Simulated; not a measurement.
Es XLII, configuration [Kr] 4d10 4f12.

Calculated with a radial shooting solver on a logarithmic mesh with Libxc functionals: scalar-relativistic Kohn-Sham, PBE, spin-polarised, spherical densities, finite nucleus; open shells are filled with parallel spins first (spin-orbit coupling, left out, can overturn this in heavy ions); Fermi nuclear charge, rms radius 5.85 fm (estimated from 0.836 A^(1/3) + 0.57 fm).

Energy parts (hartree):
part                       energy
total                 -32873.1296
kinetic                40116.3398
electron-nucleus      -81115.5419
Hartree                 8604.6853
exchange-correlation    -478.6128

Orbitals (lengths in bohr, moments of r in powers of bohr; <r^-3> diverges for s and p1/2):
1s up: occ. 1; eigenvalue (hartree) -5164.489
1s down: occ. 1; eigenvalue (hartree) -5164.490
2s up: occ. 1; eigenvalue (hartree) -1039.057
2s down: occ. 1; eigenvalue (hartree) -1039.052
2p up: occ. 3; eigenvalue (hartree) -850.0110; <r^-3> 65400
2p down: occ. 3; eigenvalue (hartree) -850.0070; <r^-3> 65400
3s up: occ. 1; eigenvalue (hartree) -308.7199
3s down: occ. 1; eigenvalue (hartree) -308.6131
3p up: occ. 3; eigenvalue (hartree) -257.0047; <r^-3> 16430
3p down: occ. 3; eigenvalue (hartree) -256.8878; <r^-3> 16440
3d up: occ. 5; eigenvalue (hartree) -217.2919; <r^-3> 1700
3d down: occ. 5; eigenvalue (hartree) -217.2005; <r^-3> 1701
4s up: occ. 1; eigenvalue (hartree) -119.4697
4s down: occ. 1; eigenvalue (hartree) -119.3125
4p up: occ. 3; eigenvalue (hartree) -102.1655; <r^-3> 4743
4p down: occ. 3; eigenvalue (hartree) -102.0219; <r^-3> 4736
4d up: occ. 5; eigenvalue (hartree) -86.78825; <r^-3> 464.7
4d down: occ. 5; eigenvalue (hartree) -86.64618; <r^-3> 463.7
4f up: occ. 7; eigenvalue (hartree) -71.61475; <r^-3> 110.9
4f down: occ. 5; eigenvalue (hartree) -71.44828; <r^-3> 110.8
5s up: occ. 0; eigenvalue (hartree) -61.32303
5s down: occ. 0; eigenvalue (hartree) -61.25234
5p up: occ. 0; eigenvalue (hartree) -54.50567; <r^-3> 1731
5p down: occ. 0; eigenvalue (hartree) -54.44543; <r^-3> 1727

The highest occupied level is 4f down at -1944.2 eV. The electron density at the nucleus is 1.253e+07 e/bohr^3 (large components only).

Timing: the run behind this took 0.23 s (wall time) on one thread (processor not recorded).
